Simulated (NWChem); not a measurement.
CH7AlO3; SMILES of its parts O.[CH3][Al]([OH])[OH]

```xyz
12

Al     0.0461     0.2010    -0.1676
C     -0.3663     2.0495     0.3255
H     -0.3138     2.7280    -0.5525
H      0.3256     2.4537     1.0937
H     -1.3973     2.1250     0.7301
O      1.6799    -0.3748    -0.4325
H      2.4425     0.2202    -0.4828
O     -1.1693    -0.7955    -0.9864
H     -1.1130    -1.0508    -1.9187
O     -0.2740    -1.1070     1.3399
H      0.5993    -1.5577     1.3047
H     -0.8379    -1.6092     0.6822
```
Atoms are numbered in this order, from 1.

Results from NWChem. The geometry was optimised at PBE-D3(BJ)/def2-SVP. No frequency run checked for a minimum. Hybrids' shares of exact exchange are those that their runs print; pure functionals count as 0. The functionals differ in more than this share.

```
row                share of exact exchange  orbital gap (eV)
-----------------  -----------------------  ----------------
PBE/def2-SVP                          0.00              5.87
HCTH/407/def2-SVP                     0.00              5.90
TPSSh/def2-SVP                        0.10              7.14
B3LYP/def2-SVP                        0.20              7.63
PW6B95/def2-SVP                       0.28          withheld
MPW1K/def2-SVP                        0.43              9.96
```

**Question.** Fit a straight line of the last column on the one before it, predict the withheld value, and compare with the run.

**Answer.** 
1. Means of the 5 shown rows: x = 0.146, y = 7.300. Slope Σ(x − x̄)(y − ȳ)/Σ(x − x̄)² = 1.194/0.1283 = 9.303; intercept 5.942.
2. The shown rows scatter about the line by 0.147 (root mean square); the largest residual is +0.27, at TPSSh/def2-SVP.
3. At x = 0.28 (PW6B95/def2-SVP; inside the shown range) the line gives 8.55.
4. The run gives 8.28, -0.27 from the line, 1.8 times the scatter.
